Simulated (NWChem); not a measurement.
```json
[
 {"": "A", "SMILES": "C=C1CCC1", "formula": "C5H8", "geometry optimised at": "PBE0/def2-SVP"},
 {"": "B", "SMILES": "NCCN", "formula": "C2H8N2", "geometry optimised at": "PBE0/def2-SVP"},
 {"": "C", "SMILES": "C=NC", "formula": "C2H5N", "geometry optimised at": "PBE0/def2-SVP"},
 {"": "D", "SMILES": "C(C#N)C", "formula": "C3H5N", "geometry optimised at": "PBE0/def2-SVP"}
]
```

Q: Rank by dipole moment, lowest first, as NWChem gives it at B3LYP/def2-TZVP. Flexible species stand in one conformer each, which need not be the lowest.

A: A (0.59 D), C (1.45 D), B (1.93 D), D (4.12 D)
